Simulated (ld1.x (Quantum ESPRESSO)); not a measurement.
**Pu: PAW pseudisation with PBE, scalar-relativistic reference atom.**

- Element: plutonium
- Generator: ld1.x (Quantum ESPRESSO) 7.5
- Type: PAW
- Functional: PBE
- Relativity: scalar-relativistic
- Frozen core: [Xe] 4f14 5d10
- Valence charge: 16
- Reference configuration: 5f6 6s2 6p6 6d0 7s2 7p0
- Partial waves: 6s (bound): rcut 2.05, rcutus 2.15 bohr; 7s (bound): rcut 2.05, rcutus 2.15 bohr; 6p (bound): rcut 2.30, rcutus 2.55 bohr; 7p (bound, empty): rcut 2.30, rcutus 2.55 bohr; 6d (bound, empty): rcut 3.65, rcutus 4.25 bohr; 6d channel at 0.45 Ry: rcut 3.65, rcutus 4.25 bohr; 5f (bound): rcut 1.60, rcutus 1.80 bohr; 5f channel at 3.1 Ry: rcut 1.60, rcutus 1.80 bohr
- Local potential: all-electron potential smoothed inside 2.10 bohr (lloc = -1)
- Core correction: Bessel-smoothed model core, default radius (core density twice the valence density)
- Augmentation charge: PSQ, inside the norm-conserving radii

All-electron outer shells of the reference configuration (PBE, scalar-relativistic, ld1.x):

```json
{"shell": "5p", "level (eV)": "-223.00", "outermost node (bohr)": "0.39", "outermost maximum (bohr)": "0.67"}
{"shell": "5d", "level (eV)": "-105.97", "outermost node (bohr)": "0.41", "outermost maximum (bohr)": "0.76"}
{"shell": "6s", "level (eV)": "-49.01", "outermost node (bohr)": "0.75", "outermost maximum (bohr)": "1.29"}
{"shell": "6p", "level (eV)": "-22.38", "outermost node (bohr)": "0.85", "outermost maximum (bohr)": "1.56"}
{"shell": "7s", "level (eV)": "-3.85", "outermost node (bohr)": "1.69", "outermost maximum (bohr)": "3.47"}
{"shell": "5f", "level (eV)": "-1.97", "outermost node (bohr)": "0.42", "outermost maximum (bohr)": "0.99"}
{"shell": "6d", "level (eV)": "-1.32", "outermost node (bohr)": "1.03", "outermost maximum (bohr)": "2.48"}
{"shell": "7p", "level (eV)": "-0.96", "outermost node (bohr)": "2.19", "outermost maximum (bohr)": "5.18"}
```

Task: Is the overlap operator S = 1 + Σ q|β⟩⟨β| positive definite (Bessel basis up to 400 Ry)?

Result: No: its lowest eigenvalue is -1.679, in the d channel, so the generalised eigenproblem breaks down once the basis is large enough.

Its largest configuration-test error is -15 meV (5f6 6s2 6p6 6d0 7s0 7p0). Test run stopped at test 3 of 7 (negative rho).

The ghost test of this file was not conclusive. Its overlap operator is not positive definite in a basis up to 400 Ry (lowest eigenvalue d -1.68), so the file is unfit for use: the generalised eigenproblem breaks down once the basis is large enough, and its test numbers describe a broken file.

Time and hardware: the calculation behind this took 3.1 s of wall time on one thread (processor not recorded).
